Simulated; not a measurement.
All-electron atom: Am2+ in [Rn] 5f7 (the NIST ground configuration).

Calculated with a radial shooting solver on a logarithmic mesh with Libxc functionals: non-relativistic Kohn-Sham, r2SCAN, spin-polarised, spherical densities, point nucleus; open shells are filled with parallel spins first (spin-orbit coupling, left out, can overturn this in heavy ions); meta-GGA in the generalised Kohn-Sham scheme; relativity is left out, which matters for an element this heavy.

Energy parts (eV):
| part | energy |
|---|---|
| total | -753765.40 |
| kinetic | 753619.33 |
| electron-nucleus | -1787305.99 |
| Hartree | 292428.76 |
| exchange-correlation | -12507.50 |

Orbitals (lengths in bohr, moments of r in powers of bohr; r(max) is where P^2 peaks; r(90%) holds 90 % of the orbital's charge):
| orbital | occ. | eigenvalue (eV) | <r> | r(90%) | <r^4> | r(max) |
|---|---|---|---|---|---|---|
| 1s up | 1 | -107495.3 | 0.01592 | 0.0283 | 2.883e-07 | 0.01057 |
| 1s down | 1 | -107495.3 | 0.01592 | 0.0283 | 2.883e-07 | 0.01057 |
| 2s up | 1 | -18804.97 | 0.06652 | 0.102 | 0.00004488 | 0.05711 |
| 2s down | 1 | -18804.95 | 0.06652 | 0.102 | 0.00004487 | 0.05711 |
| 2p up | 3 | -18207.30 | 0.05609 | 0.0904 | 0.00002778 | 0.04420 |
| 2p down | 3 | -18207.28 | 0.05609 | 0.0904 | 0.00002778 | 0.04420 |
| 3s up | 1 | -4805.881 | 0.1651 | 0.240 | 0.001428 | 0.1540 |
| 3s down | 1 | -4804.267 | 0.1651 | 0.240 | 0.001428 | 0.1540 |
| 3p up | 3 | -4512.182 | 0.1565 | 0.233 | 0.001236 | 0.1442 |
| 3p down | 3 | -4510.732 | 0.1565 | 0.233 | 0.001235 | 0.1442 |
| 3d up | 5 | -3964.148 | 0.1355 | 0.208 | 0.0007845 | 0.1124 |
| 3d down | 5 | -3963.144 | 0.1355 | 0.208 | 0.0007841 | 0.1124 |
| 4s up | 1 | -1245.182 | 0.3498 | 0.497 | 0.02681 | 0.3342 |
| 4s down | 1 | -1244.970 | 0.3499 | 0.497 | 0.02679 | 0.3343 |
| 4p up | 3 | -1107.331 | 0.3489 | 0.501 | 0.02743 | 0.3307 |
| 4p down | 3 | -1107.041 | 0.3489 | 0.501 | 0.02741 | 0.3307 |
| 4d up | 5 | -850.4538 | 0.3442 | 0.507 | 0.02814 | 0.3179 |
| 4d down | 5 | -849.9482 | 0.3441 | 0.506 | 0.02809 | 0.3180 |
| 4f up | 7 | -494.7652 | 0.3288 | 0.505 | 0.02758 | 0.2687 |
| 4f down | 7 | -493.6925 | 0.3287 | 0.505 | 0.02746 | 0.2689 |
| 5s up | 1 | -282.5520 | 0.7203 | 1.01 | 0.4673 | 0.6842 |
| 5s down | 1 | -277.5602 | 0.7170 | 1.01 | 0.4593 | 0.6818 |
| 5p up | 3 | -228.0961 | 0.7492 | 1.06 | 0.5619 | 0.7036 |
| 5p down | 3 | -222.7767 | 0.7455 | 1.06 | 0.5523 | 0.7008 |
| 5d up | 5 | -132.4496 | 0.8275 | 1.20 | 0.9048 | 0.7513 |
| 5d down | 5 | -126.5436 | 0.8238 | 1.20 | 0.8979 | 0.7476 |
| 5f up | 7 | -23.5387 | 1.176 | 1.86 | 5.584 | 0.9083 |
| 5f down | 0 | -17.8134 | 1.232 | 2.00 | 7.737 | 0.9062 |
| 6s up | 1 | -50.4471 | 1.615 | 2.30 | 12.15 | 1.470 |
| 6s down | 1 | -46.9910 | 1.667 | 2.38 | 13.94 | 1.497 |
| 6p up | 3 | -35.2062 | 1.807 | 2.60 | 19.82 | 1.609 |
| 6p down | 3 | -32.6033 | 1.873 | 2.70 | 23.02 | 1.648 |

The highest occupied level is 5f up at -23.539 eV. Summed over all electrons, <r^2> = 57.82 bohr^2, which gives a Langevin (diamagnetic) susceptibility term of -45.8 x 10^-6 cm^3/mol. The spin density at the nucleus is 0.953 e/bohr^3 (1s 0.003, 2s -0.338, 3s -1.898, 4s 1.482, 5s -7.730, 6s 9.435). The electron density at the nucleus is 6.195e+05 e/bohr^3.

Cost: the run behind this needed 0.32 s of wall time on one thread (processor not recorded).
